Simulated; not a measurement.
Cartesian coordinates in Å:
```
Si -0.734 -1.548 -0.412
C 0.268 0.011 -0.631
Cl 1.459 -0.177 -1.964
Si 0.989 0.823 0.860
Si -0.730 1.690 -0.763
H -1.715 -1.690 -1.520
H 0.157 -2.737 -0.409
H -1.461 -1.461 0.882
H 0.489 0.430 2.194
H 2.442 1.087 0.812
H -1.581 1.285 0.444
H 0.418 2.287 0.507
```

Charge 0, multiplicity 1.

Task: List the PBE0/def2-TZVPP orbital energies in eV. (Best estimate.)

Result: the program gave: Occupied: -2767.58, -1803.69, -1803.07, -1802.71, -279.70, -259.37, -197.72, -197.48, -197.47, -146.01, -145.27, -145.05, -100.71, -100.64, -100.63, -100.00, -99.89, -99.82, -99.72, -99.70, -99.69, -23.95, -19.50, -16.15, -14.45, -14.08, -11.87, -11.34, -10.81, -10.40, -10.17, -9.67, -9.60, -8.22, -7.81, -6.80. Lowest empty: -1.57, -0.55, -0.18, -0.05, 0.85, 0.97, 1.29, 1.37.
